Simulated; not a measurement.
Nudged elastic band run: FH6OW

input.yaml

```yaml
crystal:
  periodic: [false, false, false]
  atoms:
    - { symbol: W, position_ang: [0.049163, 0.114904, -0.247745] }
    - { symbol: F, position_ang: [-0.662737, -0.561342, 1.338696] }
    - { symbol: H, position_ang: [1.647951, 0.371108, 0.191341] }
    - { symbol: H, position_ang: [0.448428, 1.680698, 0.201838] }
    - { symbol: H, position_ang: [-1.338195, 1.144122, 0.038116] }
    - { symbol: H, position_ang: [0.968011, -1.352073, 0.013337] }
    - { symbol: O, position_ang: [0.038141, 0.119504, -2.061866] }
    - { symbol: H, position_ang: [-0.260642, -0.161569, -2.932021] }
    - { symbol: H, position_ang: [-0.362319, -0.562953, 4.661203] }
magnetization:
  spin_polarized: true
  initial_magnetization: 1
basis:
  gaussian: { orbitals: def2-SVP }
hamiltonian:
  xc: pbe0
neb:
  order_check: false
  images: 5
  f_tol: 0.05
  max_iterations: 59
  final_atoms:
    - { symbol: W, position_ang: [-0.10945522, 0.05824223, -0.191909] }
    - { symbol: F, position_ang: [-0.38547534, 0.07468308, 2.2686458] }
    - { symbol: H, position_ang: [1.41026618, 0.3422388, 0.47709281] }
    - { symbol: H, position_ang: [0.30324814, 1.62572319, 0.25425468] }
    - { symbol: H, position_ang: [-1.48213462, 0.97070268, 0.22187615] }
    - { symbol: H, position_ang: [0.39260019, -1.37431808, 0.63683616] }
    - { symbol: O, position_ang: [-0.15617306, -0.25571928, -2.01914404] }
    - { symbol: H, position_ang: [0.41960227, 0.05062697, -2.73027597] }
    - { symbol: H, position_ang: [0.13532246, -0.6997806, 2.28552242] }
  initial_path:
    images:
      - { positions_ang: [[0.049163, 0.114904, -0.247745], [-0.662737, -0.561342, 1.338696], [1.647951, 0.371108, 0.191341], [0.448428, 1.680698, 0.201838], [-1.338195, 1.144122, 0.038116], [0.968011, -1.352073, 0.013337], [0.038141, 0.119504, -2.061866], [-0.260642, -0.161569, -2.932021], [-0.362319, -0.562953, 4.661203]] }
      - { positions_ang: [[0.03290117, 0.07853505, -0.1664314], [-0.45755503, -0.39264406, 1.59072043], [1.67167782, 0.23142925, 0.13875806], [0.31661177, 1.69520888, 0.15035053], [-1.46492214, 0.78258884, 0.01167714], [0.62793257, -1.47226079, -0.00943666], [0.04020128, 0.1003998, -2.02207279], [0.02744163, 0.17468158, -2.70278184], [-0.26648806, -0.40553954, 4.21211552]] }
      - { positions_ang: [[0.01663934, 0.04216609, -0.0851178], [-0.25237306, -0.22394613, 1.84274486], [1.69540463, 0.09175051, 0.08617512], [0.18479554, 1.70971975, 0.09886306], [-1.59164928, 0.42105567, -0.01476171], [0.28785414, -1.59244857, -0.03221032], [0.04226156, 0.08129559, -1.98227958], [0.31552526, 0.51093216, -2.47354267], [-0.17065712, -0.24812608, 3.76302804]] }
      - { positions_ang: [[0.00037751, 0.00579714, -0.0038042], [-0.04719109, -0.05524819, 2.0947693], [1.71913145, -0.04792824, 0.03359218], [0.05297931, 1.72423063, 0.04737559], [-1.71837643, 0.05952251, -0.04120057], [-0.05222429, -1.71263636, -0.05498398], [0.04432184, 0.06219139, -1.94248637], [0.60360889, 0.84718274, -2.24430351], [-0.07482618, -0.09071262, 3.31394056]] }
      - { positions_ang: [[-0.0362334, 0.02327884, -0.0665058], [-0.15995251, -0.01193777, 2.15272813], [1.61617636, 0.08212744, 0.18142572], [0.13640225, 1.69139482, 0.11633528], [-1.63962916, 0.36324923, 0.04649167], [0.09605054, -1.5998636, 0.17562274], [-0.0225098, -0.04377883, -1.96803893], [0.54227335, 0.58166415, -2.40629433], [-0.00477664, -0.29373528, 2.97113451]] }
      - { positions_ang: [[-0.07284431, 0.04076053, -0.1292074], [-0.27271392, 0.03137266, 2.21068696], [1.51322127, 0.21218312, 0.32925926], [0.21982519, 1.658559, 0.18529498], [-1.56088189, 0.66697596, 0.13418391], [0.24432537, -1.48709084, 0.40622945], [-0.08934143, -0.14974906, -1.99359148], [0.48093781, 0.31614556, -2.56828515], [0.06527291, -0.49675794, 2.62832847]] }
      - { positions_ang: [[-0.10945522, 0.05824223, -0.191909], [-0.38547534, 0.07468308, 2.2686458], [1.41026618, 0.3422388, 0.47709281], [0.30324814, 1.62572319, 0.25425468], [-1.48213462, 0.97070268, 0.22187615], [0.39260019, -1.37431808, 0.63683616], [-0.15617306, -0.25571928, -2.01914404], [0.41960227, 0.05062697, -2.73027597], [0.13532246, -0.6997806, 2.28552242]] }
```

Launched with:

```bash
$ dft run input.yaml --threads 2 --pin off --max-ram 3072MiB --backend cpu --events-out ev --progress --plain --runs-dir out
```

Output, in part (warnings, iteration lines):

```
NEB end point (image 0): max|allowed force component| = 1.993e-2 eV/Å (the criterion of neb.relax_end_points is 1.000e-2)
NEB end point (image 6): max|allowed force component| = 1.744e-2 eV/Å (the criterion of neb.relax_end_points is 1.000e-2)
NEB iter   1: max|band force component| = 4.526e1 eV/Å  barrier→ = 6.2251 eV  barrier← = 7.8081 eV  Δτ_max = 0.1968 Å  (509 SCF iters)
NEB iter   2: max|band force component| = 4.189e0 eV/Å  barrier→ = 1.7373 eV  barrier← = 3.3203 eV  Δτ_max = 0.2000 Å  (226 SCF iters)
NEB iter   3: max|band force component| = 4.778e0 eV/Å  barrier→ = 0.8279 eV  barrier← = 2.4109 eV  Δτ_max = 0.1027 Å  (204 SCF iters)
NEB iter   4: max|band force component| = 1.891e0 eV/Å  barrier→ = 0.5914 eV  barrier← = 2.1745 eV  Δτ_max = 0.1958 Å  (190 SCF iters)
NEB iter   5: max|band force component| = 1.764e0 eV/Å  barrier→ = 0.4429 eV  barrier← = 2.0259 eV  Δτ_max = 0.1912 Å  (196 SCF iters)
NEB iter   6: max|band force component| = 1.681e0 eV/Å  barrier→ = 0.3771 eV  barrier← = 1.9601 eV  Δτ_max = 0.1982 Å  (183 SCF iters)
NEB iter   7: max|band force component| = 7.026e-1 eV/Å  barrier→ = 0.2768 eV  barrier← = 1.8598 eV  Δτ_max = 0.1988 Å  (190 SCF iters)
NEB iter   8: max|band force component| = 5.349e-1 eV/Å  barrier→ = 0.7384 eV  barrier← = 2.3215 eV  Δτ_max = 0.2000 Å  (188 SCF iters)
NEB iter   9: max|band force component| = 8.252e-1 eV/Å  barrier→ = 0.3274 eV  barrier← = 1.9104 eV  Δτ_max = 0.1011 Å  (189 SCF iters)
NEB iter  10: max|band force component| = 5.374e-1 eV/Å  barrier→ = 0.0976 eV  barrier← = 1.6807 eV  Δτ_max = 0.1994 Å  (183 SCF iters)
NEB iter  11: max|band force component| = 1.079e0 eV/Å  barrier→ = 0.1749 eV  barrier← = 1.7580 eV  Δτ_max = 0.0998 Å  (198 SCF iters)
NEB iter  12: max|band force component| = 4.222e-1 eV/Å  barrier→ = 0.2172 eV  barrier← = 1.8002 eV  CI = image 2  Δτ_max = 0.1491 Å  (183 SCF iters)
NEB iter  13: max|band force component| = 6.718e-1 eV/Å  barrier→ = 0.2176 eV  barrier← = 1.8007 eV  CI = image 2  Δτ_max = 0.0755 Å  (179 SCF iters)
NEB iter  14: max|band force component| = 4.434e-1 eV/Å  barrier→ = 0.2252 eV  barrier← = 1.8082 eV  CI = image 2  Δτ_max = 0.1519 Å  (181 SCF iters)
NEB iter  15: max|band force component| = 3.598e-1 eV/Å  barrier→ = 0.2215 eV  barrier← = 1.8046 eV  CI = image 2  Δτ_max = 0.1995 Å  (182 SCF iters)
NEB iter  16: max|band force component| = 3.753e-1 eV/Å  barrier→ = 0.1990 eV  barrier← = 1.7821 eV  CI = image 2  Δτ_max = 0.2000 Å  (179 SCF iters)
NEB iter  17: max|band force component| = 4.208e-1 eV/Å  barrier→ = 0.1787 eV  barrier← = 1.7618 eV  CI = image 2  Δτ_max = 0.2000 Å  (179 SCF iters)
NEB iter  18: max|band force component| = 3.129e0 eV/Å  barrier→ = 0.1663 eV  barrier← = 1.7493 eV  CI = image 2  Δτ_max = 0.1014 Å  (189 SCF iters)
NEB iter  19: max|band force component| = 1.130e0 eV/Å  barrier→ = 0.1751 eV  barrier← = 1.7582 eV  CI = image 2  Δτ_max = 0.2000 Å  (186 SCF iters)
NEB iter  20: max|band force component| = 1.092e0 eV/Å  barrier→ = 0.1565 eV  barrier← = 1.7396 eV  CI = image 2  Δτ_max = 0.2000 Å  (183 SCF iters)
NEB iter  21: max|band force component| = 1.610e0 eV/Å  barrier→ = 0.1802 eV  barrier← = 1.7633 eV  CI = image 2  Δτ_max = 0.2000 Å  (184 SCF iters)
NEB iter  22: max|band force component| = 1.845e0 eV/Å  barrier→ = 0.4027 eV  barrier← = 1.9858 eV  CI = image 2  Δτ_max = 0.2000 Å  (189 SCF iters)
NEB iter  23: max|band force component| = 1.633e0 eV/Å  barrier→ = 0.4110 eV  barrier← = 1.9941 eV  CI = image 2  Δτ_max = 0.2000 Å  (193 SCF iters)
NEB iter  24: max|band force component| = 1.482e0 eV/Å  barrier→ = 0.3797 eV  barrier← = 1.9627 eV  CI = image 2  Δτ_max = 0.2000 Å  (202 SCF iters)
NEB iter  25: max|band force component| = 1.246e0 eV/Å  barrier→ = 0.3080 eV  barrier← = 1.8910 eV  CI = image 2  Δτ_max = 0.1995 Å  (203 SCF iters)
NEB iter  26: max|band force component| = 1.054e0 eV/Å  barrier→ = 0.2074 eV  barrier← = 1.7904 eV  CI = image 2  Δτ_max = 0.1969 Å  (201 SCF iters)
NEB iter  27: max|band force component| = 4.509e-1 eV/Å  barrier→ = 0.0090 eV  barrier← = 1.5921 eV  CI = image 2  Δτ_max = 0.1983 Å  (194 SCF iters)
NEB iter  28: max|band force component| = 2.696e0 eV/Å  barrier→ = 0.0050 eV  barrier← = 1.5881 eV  CI = image 1  Δτ_max = 0.1959 Å  (191 SCF iters)
NEB iter  29: max|band force component| = 1.852e0 eV/Å  barrier→ = 0.0047 eV  barrier← = 1.5878 eV  CI = image 1  Δτ_max = 0.1972 Å  (196 SCF iters)
NEB iter  30: max|band force component| = 1.131e0 eV/Å  barrier→ = 0.0038 eV  barrier← = 1.5868 eV  CI = image 1  Δτ_max = 0.1980 Å  (189 SCF iters)
NEB iter  31: max|band force component| = 4.538e-1 eV/Å  barrier→ = 0.0031 eV  barrier← = 1.5861 eV  CI = image 1  Δτ_max = 0.1865 Å  (194 SCF iters)
NEB iter  32: max|band force component| = 6.521e-1 eV/Å  barrier→ = 0.0026 eV  barrier← = 1.5856 eV  CI = image 1  Δτ_max = 0.2000 Å  (196 SCF iters)
NEB iter  33: max|band force component| = 8.675e-1 eV/Å  barrier→ = 0.0022 eV  barrier← = 1.5853 eV  CI = image 1  Δτ_max = 0.0976 Å  (190 SCF iters)
NEB iter  34: max|band force component| = 4.414e-1 eV/Å  barrier→ = 0.0019 eV  barrier← = 1.5849 eV  CI = image 1  Δτ_max = 0.0929 Å  (185 SCF iters)
NEB iter  35: max|band force component| = 3.192e-1 eV/Å  barrier→ = 0.0016 eV  barrier← = 1.5846 eV  CI = image 1  Δτ_max = 0.0782 Å  (180 SCF iters)
NEB iter  36: max|band force component| = 2.719e-1 eV/Å  barrier→ = 0.0013 eV  barrier← = 1.5844 eV  CI = image 1  Δτ_max = 0.0682 Å  (190 SCF iters)
NEB iter  37: max|band force component| = 3.086e-1 eV/Å  barrier→ = 0.0012 eV  barrier← = 1.5842 eV  CI = image 1  Δτ_max = 0.0341 Å  (191 SCF iters)
NEB iter  38: max|band force component| = 9.648e-2 eV/Å  barrier→ = 0.0011 eV  barrier← = 1.5841 eV  CI = image 1  Δτ_max = 0.0684 Å  (198 SCF iters)
NEB iter  39: max|band force component| = 1.325e-1 eV/Å  barrier→ = 0.0010 eV  barrier← = 1.5840 eV  CI = image 1  Δτ_max = 0.0341 Å  (197 SCF iters)
NEB iter  40: max|band force component| = 2.002e-1 eV/Å  barrier→ = 0.0008 eV  barrier← = 1.5839 eV  CI = image 1  Δτ_max = 0.0171 Å  (198 SCF iters)
NEB iter  41: max|band force component| = 3.830e0 eV/Å  barrier→ = 0.0228 eV  barrier← = 1.6058 eV  CI = image 3  Δτ_max = 0.0343 Å  (197 SCF iters)
NEB iter  42: max|band force component| = 4.565e-1 eV/Å  barrier→ = 0.0037 eV  barrier← = 1.5868 eV  CI = image 1  Δτ_max = 0.0683 Å  (198 SCF iters)
NEB iter  43: max|band force component| = 3.917e0 eV/Å  barrier→ = 0.0927 eV  barrier← = 1.6757 eV  CI = image 3  Δτ_max = 0.1397 Å  (202 SCF iters)
NEB iter  44: max|band force component| = 9.769e-1 eV/Å  barrier→ = 0.0143 eV  barrier← = 1.5973 eV  CI = image 1  Δτ_max = 0.1976 Å  (196 SCF iters)
NEB iter  45: max|band force component| = 3.365e0 eV/Å  barrier→ = 0.1605 eV  barrier← = 1.7436 eV  CI = image 3  Δτ_max = 0.2000 Å  (199 SCF iters)
NEB iter  46: max|band force component| = 1.421e0 eV/Å  barrier→ = 0.0096 eV  barrier← = 1.5926 eV  CI = image 1  Δτ_max = 0.2000 Å  (197 SCF iters)
NEB iter  47: max|band force component| = 3.760e0 eV/Å  barrier→ = 0.2527 eV  barrier← = 1.8357 eV  CI = image 3  Δτ_max = 0.2000 Å  (204 SCF iters)
NEB iter  48: max|band force component| = 1.540e0 eV/Å  barrier→ = 0.0045 eV  barrier← = 1.5876 eV  CI = image 1  Δτ_max = 0.1983 Å  (198 SCF iters)
NEB iter  49: max|band force component| = 3.772e0 eV/Å  barrier→ = 0.3509 eV  barrier← = 1.9339 eV  CI = image 3  Δτ_max = 0.2000 Å  (203 SCF iters)
NEB iter  50: max|band force component| = 2.793e0 eV/Å  barrier→ = 0.0704 eV  barrier← = 1.6535 eV  CI = image 3  Δτ_max = 0.2000 Å  (200 SCF iters)
NEB iter  51: max|band force component| = 2.284e0 eV/Å  barrier→ = 0.0007 eV  barrier← = 1.5838 eV  CI = image 1  Δτ_max = 0.1925 Å  (195 SCF iters)
NEB iter  52: max|band force component| = 2.908e0 eV/Å  barrier→ = 0.1855 eV  barrier← = 1.7685 eV  CI = image 3  Δτ_max = 0.2000 Å  (200 SCF iters)
NEB iter  53: max|band force component| = 2.561e0 eV/Å  barrier→ = 0.0019 eV  barrier← = 1.5849 eV  CI = image 1  Δτ_max = 0.1945 Å  (195 SCF iters)
NEB iter  54: max|band force component| = 3.761e0 eV/Å  barrier→ = 0.3948 eV  barrier← = 1.9779 eV  CI = image 3  Δτ_max = 0.2000 Å  (210 SCF iters)
NEB iter  55: max|band force component| = 3.205e0 eV/Å  barrier→ = 0.0544 eV  barrier← = 1.6375 eV  CI = image 3  Δτ_max = 0.2000 Å  (208 SCF iters)
NEB iter  56: max|band force component| = 2.792e0 eV/Å  barrier→ = 0.0006 eV  barrier← = 1.5837 eV  CI = image 1  Δτ_max = 0.1972 Å  (202 SCF iters)
NEB iter  57: max|band force component| = 2.710e0 eV/Å  barrier→ = 0.1253 eV  barrier← = 1.7083 eV  CI = image 3  Δτ_max = 0.2000 Å  (206 SCF iters)
NEB iter  58: max|band force component| = 2.895e0 eV/Å  barrier→ = 0.0006 eV  barrier← = 1.5837 eV  CI = image 1  Δτ_max = 0.1981 Å  (205 SCF iters)
NEB iter  59: max|band force component| = 1.379e0 eV/Å  barrier→ = 0.1948 eV  barrier← = 1.7779 eV  CI = image 3  Δτ_max = 0.2000 Å  (209 SCF iters)
Error: NEB band did not converge after 59 iterations: max|band force component| = 1.38e0 eV/Å (threshold 5.0e-2); raise `neb.max_iterations` in a new run, which can start from the last band evaluated (`neb.initial_path`, with `crystal.atoms` and `neb.final_atoms` set to its first and last images), …
```

It did not converge within its limit. The band didn't meet its force threshold, so its energies are provisional: the largest band force was still 1.38 eV/Å, and over the last iterations the top moved between 0.00 and 0.19 eV. Neighbouring images lie up to 2.2 Å apart, so the band is torn or far too coarse. Inner images lie below an end point, which means an intermediate or an end that isn't the lowest structure nearby.

Final band (atoms are numbered from 1 in the order of the input):

| image | path coordinate (Å) | energy (kJ/mol) | F2–H9 (Å) |
| --- | --- | --- | --- |
| 0 | 0.00 | 0.0 | 3.34 |
| 1 | 2.20 | 0.0 | 3.32 |
| 2 | 4.37 | -14.6 | 3.84 |
| 3 | 6.55 | 18.8 | 0.95 |
| 4 | 8.16 | -142.9 | 0.93 |
| 5 | 9.77 | -150.3 | 0.93 |
| 6 | 11.38 | -152.7 | 0.93 |

The run took 15 min on 2 threads of Arm Neoverse V2 (shared host), peak memory 0.25 GiB.
